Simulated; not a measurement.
Program: an electronic-structure code. Geometries: PBE0-D4/def2-TZVP. ΔE: electronic, gas phase. CBS: MP2 limit from def2 TZ/QZ plus the TZ coupled-cluster correction, frozen cores. DFT in def2-TZVPP. Each species was taken in one conformer, which may not be the lowest.

`NC[SiH3]` + `FCS` → `FCS[SiH3]` + CH₃NH₂  (ligand exchange at the Si–C bond)

`NC[SiH3]`:

```xyz
10

N    -0.440   -1.444   -0.109
C     0.481   -0.404    0.335
Si   -0.032    1.262   -0.380
H    -1.376   -1.267    0.233
H    -0.163   -2.353    0.240
H     1.479   -0.627   -0.057
H     0.591   -0.315    1.427
H    -1.449    1.542   -0.013
H     0.084    1.265   -1.860
H     0.824    2.343    0.183
```

`FCS`:

```xyz
6

F     0.102    1.478    0.377
C     0.119    0.306   -0.342
S    -0.957   -0.949    0.339
H     1.148   -0.050   -0.386
H    -0.251    0.512   -1.349
H    -0.161   -1.298    1.362
```

`FCS[SiH3]`:

```xyz
9

F     1.393    1.554    0.217
C     0.984    0.529    1.035
S    -0.802    0.297    1.018
Si   -1.031   -0.538   -0.939
H     1.493   -0.383    0.716
H     1.255    0.775    2.064
H    -2.406   -1.091   -0.979
H    -0.865    0.473   -2.011
H    -0.022   -1.615   -1.122
```

CH₃NH₂:

Z-matrix (Å, degrees):
```
C
N 1 1.453
H 1 1.092 2 109.4
H 1 1.100 2 115.4 3 -121.6
H 1 1.092 2 109.4 3 116.8
H 2 1.012 1 110.6 3 62.6
H 2 1.012 1 110.6 3 -179.3
```

| level | ΔE (kcal/mol) |
| --- | --- |
| PBE-D4 | -15.8 |
| r2SCANh-D4 | -16.4 |
| PBE-QIDH | -16.3 |
| r2SCANh | -16.3 |
| CAM-B3LYP | -14.8 |
| LC-ωPBE | -15.2 |
| CCSD/def2-TZVPP | -15.2 |
| CCSD/CBS(def2) | -15.8 |

What does CCSD(T)/CBS give? (Best estimate.)

Computed: -16.0 kcal/mol. The listed levels differ from it by 0.2, -0.4, -0.3, -0.3, 1.2, 0.8, 0.8, 0.2 kcal/mol.

Largest T1 diagnostic among the species: 0.012.

Leaving LDA and LC-ωPBE aside and taking each functional with its dispersion term where it has one, the values, not all of them listed here, spread over 1.4 kcal/mol, from r2SCAN0-D4 to CAM-B3LYP-D4. LDA lies +1.2 kcal/mol from PBE without D4. At CCSD(T), def2-SVP lies +1.4 kcal/mol from the extrapolated value and def2-TZVPP +0.6 kcal/mol.

CCSD(T)/CBS has its own doubt, a few kJ/mol and more with outer-core shells, so smaller differences from it don't rank the levels.

Wall-clock times of runs on species here (6 to 10 atoms): CCSD(T)/def2-SVP single point (4 runs), 0.6 to 3.3 s each; PBE-D4/def2-TZVPP single point (4 runs), 1.1 to 3.2 s each; LC-wPBE/def2-TZVPP single point (3 runs), 1.4 to 3.4 s each; r2SCAN0-D4/def2-TZVPP single point (4 runs), 1.9 to 7 s each; PBE0-D4/def2-TZVP relaxation (4 runs), 4.4 to 44 s each; PBE0-D4/def2-TZVP vibrational analysis (4 runs), 25 s to 2.3 min each. They ran on 2 threads of Arm Neoverse V1 or Arm Neoverse V2 (where recorded). Some hosts were shared, so the times are rough. The program was a development build.
